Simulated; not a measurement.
CH7GeNSi can be A, `N=[C]([SiH3])[GeH3]`, or B, `[GeH3][SiH]1CN1`.

Calculated with an electronic-structure code (gas phase, PBE0-D4/def2-TZVP geometries, no zero-point term in ΔE). CBS: MP2 limit from def2 TZ/QZ plus the TZ coupled-cluster correction, frozen cores. DFT in def2-TZVPP. B3LYP here is the variant with VWN-RPA as its local correlation; programs differ in this. For Ge outer-core shells are correlated without core-valence functions, which leaves a few kJ/mol of doubt a bond. Scalar relativity is left out up to krypton. Each species was taken in one conformer, which may not be the lowest.

(1) Which isomer does CCSD(T)/CBS put lower? Give the gap. (Estimate.)

(2) Give E(B) − E(A) in kcal/mol with B3LYP, PBE0-D4, HF/def2-TZVPP, CCSD(T)/def2-TZVPP, B2PLYP, CCSD/def2-TZVPP, PBE-D4. (Estimate.)

Largest T1 diagnostic: 0.013.

Answers

(1) Computed: B, by 7.4 kcal/mol.

(2) The program gave: B3LYP -6.3, PBE0-D4 -12.1, HF/def2-TZVPP -1.1, CCSD(T)/def2-TZVPP -5.9, B2PLYP -6.5, CCSD/def2-TZVPP -6.0, PBE-D4 -10.8. None reverses the order clearly.

From PBE to PBE0 (25 % exact exchange), in def2-TZVPP and without D4, E(B) − E(A) moves by −1.3 kcal/mol. In def2-TZVPP, CCSD(T) changes the Hartree–Fock value by −4.8 kcal/mol (the triples alone add +0.1 kcal/mol) and MP2 changes it by −7.4 kcal/mol.

Wall times of runs on species here (11 atoms): PBE-D4/def2-TZVPP single point (2 runs), 2.8 to 2.9 s each; PBE0-D4/def2-TZVPP single point (2 runs), 3.6 to 3.7 s each; PBE0-D4/def2-TZVP relaxation (2 runs), 56 s to 2.7 min each; CCSD(T)/def2-TZVPP single point (2 runs), 1.9 to 3 min each. They ran on 4 threads of Arm Neoverse V1 or Intel Xeon Platinum 8259CL. The hosts were shared, and the program was a development build.
